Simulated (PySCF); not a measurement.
Two-component Hartree-Fock for Am(3+) (americium, charge +3)

Start: [Rn] 5f6; 5f5/2 filled at m_j = -5/2, -3/2, -1/2, +1/2, +3/2, +5/2. Calculated with PySCF 2.14 in dyall-v2z (26s23p17d12f2g, 282 functions): generalised Hartree-Fock with the X2C-1e Hamiltonian and a Gaussian nucleus; one run each with spin-orbit coupling (SO) switched off, then screened by Boettger's factors.

```csv
spinor shell,electrons,"ε, spin-free (eV)","ε, screened SO (eV)",weight of nominal j (screened SO),"rms radius, screened SO (bohr)"
1s1/2,2,-125825.1,-125727.0,1.000,0.0145
2s1/2,2,-24024.2,-23992.6,1.000,0.0589
2p1/2,2,-19804.8,-23141.3,1.000,0.0492
2p3/2,4,-19804.8,-18647.0,1.000,0.0592
3s1/2,2,-6238.4,-6227.7,1.000,0.150
3p1/2,2,-5062.8,-5840.4,1.000,0.143
3p3/2,4,-5062.8,-4784.1,1.000,0.162
3d3/2,4,-4058.0,-4181.0,1.000,0.141
3d5/2,6,-4058.0,-3969.1,1.000,0.146
4s1/2,2,-1686.8,-1683.0,1.000,0.323
4p1/2,2,-1297.5,-1505.3,1.000,0.322
4p3/2,4,-1297.5,-1221.7,1.000,0.360
4d3/2,4,-909.40,-939.56,1.000,0.358
4d5/2,6,-909.40,-886.50,1.000,0.369
4f5/2,6,-506.73,-513.19,0.996,0.357
4f7/2,8,-506.73,-498.42,0.997,0.362
5s1/2,2,-415.57,-414.29,1.000,0.667
5p1/2,2,-290.66,-341.95,0.998,0.694
5p3/2,4,-290.66,-271.35,0.999,0.773
5d3/2,4,-155.59,-164.96,0.901,0.872
5d5/2,6,-155.59,-148.28,0.934,0.889
6s1/2,2,-87.843,-87.619,1.000,1.48
6p1/2,2,-54.511,-64.537,0.978,1.62
6p3/2,4,-54.511,-50.854,0.989,1.86
5f5/2,6,-38.466,-38.171,0.687,1.32
```

| quantity | spin-free | screened SO |
| --- | --- | --- |
| E (hartree) | -30356.11876 | -30462.88534 |
| M_J | 0 | 0 |
| ⟨J²⟩ | 6.023 | 4.015 |
| ⟨L²⟩ | 12.015 | 10.970 |
| ⟨S²⟩ | 12.008 | 10.939 |

The determinant has a definite M_J but mixes levels of different J.

Each row is a mean over spinors that exchange with the open shell spreads, by up to 5.745 eV (5d5/2).

Rows whose weight is well below 1 are mixtures of j = l ± 1/2: exchange outweighs spin-orbit coupling there, and the label is only the starting occupation.

Breit and QED terms are absent; they matter most for the inner s and p1/2 levels.

Densities and radii are taken from the X2C orbitals without a picture-change correction, which distorts them close to the nucleus.

Without spin-orbit coupling the j labels of p, d and f shells carry no meaning; the spin-free column gives the mean over the occupied spinors of each nl shell.

Cost: of two timed runs behind this, the shorter took 32 s of wall time and the longer 1.8 min, on 8 threads of Intel Xeon Platinum 8559C. The hosts were shared, so the times are rough. Work shared with other runs, such as the integrals, isn't counted.
